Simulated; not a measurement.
Ionisation ladder of molybdenum, from Mo I to Mo XXII. Each ion is in the ground configuration listed by NIST, and IE = E(next ion) - E(this ion). Calculated with a radial shooting solver on a logarithmic mesh with Libxc functionals: Dirac Kohn-Sham, relativistic LDA (MacDonald-Vosko exchange, VWN5 correlation), spin-unpolarised, spherical densities, finite nucleus; open shells fill j = l - 1/2 first; Fermi nuclear charge, rms radius 4.4091 fm.

| species | configuration | E (hartree) | IE, Delta-SCF (eV) | -e(HOMO) (eV) | HOMO | IE, NIST (eV) | kind | error (eV) |
|---|---|---|---|---|---|---|---|---|
| Mo I | [Kr] 4d5 5s1 | -4040.22042 | 7.135 | 3.800 | 4d5/2 | 7.092 | exp. | +0.043 |
| Mo II | [Kr] 4d5 | -4039.95821 | 15.541 | 10.512 | 4d5/2 | 16.2 | semi-emp. | -0.619 |
| Mo III | [Kr] 4d4 | -4039.38711 | 27.062 | 21.134 | 4d3/2 | 27.1 | semi-emp. | -0.068 |
| Mo IV | [Kr] 4d3 | -4038.39260 | 39.846 | 33.234 | 4d3/2 | 40.3 | semi-emp. | -0.484 |
| Mo V | [Kr] 4d2 | -4036.92829 | 53.845 | 46.659 | 4d3/2 | 54.42 | semi-emp. | -0.572 |
| Mo VI | [Kr] 4d1 | -4034.94952 | 68.891 | 61.204 | 4d3/2 | 68.827 | exp. | +0.063 |
| Mo VII | [Kr] | -4032.41784 | 125.70 | 116.28 | 4p3/2 | 125.64 | semi-emp. | +0.1 |
| Mo VIII | [Ar] 3d10 4s2 4p5 | -4027.79839 | 144.94 | 135.22 | 4p3/2 | 144 | exp. | +1.3 |
| Mo IX | [Ar] 3d10 4s2 4p4 | -4022.47179 | 164.76 | 154.76 | 4p3/2 | 164.1 | exp. | +0.6 |
| Mo X | [Ar] 3d10 4s2 4p3 | -4016.41714 | 185.08 | 174.84 | 4p3/2 | 186 | semi-emp. | -1.2 |
| Mo XI | [Ar] 3d10 4s2 4p2 | -4009.61540 | 209.65 | 199.00 | 4p1/2 | 209 | theory | +0.3 |
| Mo XII | [Ar] 3d10 4s2 4p1 | -4001.91107 | 231.18 | 220.36 | 4p1/2 | 230.3 | semi-emp. | +0.9 |
| Mo XIII | [Ar] 3d10 4s2 | -3993.41536 | 281.51 | 270.16 | 4s1/2 | 279.1 | semi-emp. | +2.4 |
| Mo XIV | [Ar] 3d10 4s1 | -3983.07020 | 303.92 | 292.83 | 4s1/2 | 302.60 | exp. | +1.3 |
| Mo XV | [Ar] 3d10 | -3971.90129 | 542.62 | 516.71 | 3d5/2 | 544.0 | semi-emp. | -1.4 |
| Mo XVI | [Ar] 3d9 | -3951.96029 | 595.57 | 568.82 | 3d5/2 | 591 | theory | +4.6 |
| Mo XVII | [Ar] 3d8 | -3930.07342 | 650.19 | 622.61 | 3d5/2 | 646 | theory | +4.2 |
| Mo XVIII | [Ar] 3d7 | -3906.17928 | 706.45 | 678.05 | 3d5/2 | 702 | theory | +4.5 |
| Mo XIX | [Ar] 3d6 | -3880.21758 | 764.33 | 735.12 | 3d5/2 | 758 | theory | +6.3 |
| Mo XX | [Ar] 3d5 | -3852.12908 | 823.78 | 793.79 | 3d5/2 | 829 | theory | -5.2 |
| Mo XXI | [Ar] 3d4 | -3821.85556 | 889.42 | 858.48 | 3d3/2 | 890 | theory | -0.6 |
| Mo XXII | [Ar] 3d3 | -3789.16998 | 952.33 | 920.62 | 3d3/2 | 953 | theory | -0.7 |

Reference values: NIST Atomic Spectra Database (exp. = measured, semi-emp. = semi-empirical, theory = theoretical value adopted there). Errors are taken from the NIST values before rounding. The ionisation energy per charge of the ion left behind rises most, in proportion, at Mo XV ([Ar] 3d10), from 21.709 to 36.175 eV. Against the entries that are not theoretical the mean signed error is -0.2 % and the largest -3.8 %. Spin polarisation and multiplet splitting are left out, so open shells lie too high by an amount that depends on their filling.

Beside tabulated values, note that spin-unpolarised runs miss the spin-polarisation part of the exchange energy of open shells.

Time and hardware: 23 timed runs behind this took 0.06 to 2.8 s of wall time each (median 0.08 s), on one thread (processor not recorded).
